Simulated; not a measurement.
Reaction (redistribution): `NBO[SiH2]Cl` + `BCC[SiH3]` → `BCC[SiH2]Cl` + `NBO[SiH3]`

Program: an electronic-structure code. Geometries: PBE0-D4/def2-TZVP. ΔE: electronic, gas phase. CCSD(T)/CBS adds triple-zeta CCSD(T) − MP2 to the extrapolated MP2 energy (def2 sets, frozen cores). Each species was taken in one conformer, which may not be the lowest.

```
      species  CCSD(T)/CBS(def2) energy (Eh)
`NBO[SiH2]Cl`                     -906.72826
  `BCC[SiH3]`                     -395.36666
`BCC[SiH2]Cl`                     -854.60427
  `NBO[SiH3]`                     -447.48791
```

Question: Work out ΔE.

Answer: ΔE = (-854.60427) + (-447.48791) − (-906.72826) − (-395.36666) = 0.00274 Eh = +7.2 kJ/mol.

Largest T1 diagnostic among the species: 0.012.

In def2-TZVPP, CCSD(T) changes the Hartree–Fock value by +8.7 kJ/mol (the triples alone add +1.8 kJ/mol) and MP2 changes it by +9.6 kJ/mol.

Wall-clock times of runs on species here: PBE0-D4/def2-TZVP vibrational analysis (3 runs), 96 s to 8.7 min each. They ran on 2 to 4 threads of AMD EPYC 7R13 (where recorded). Some shared hosts; development build.
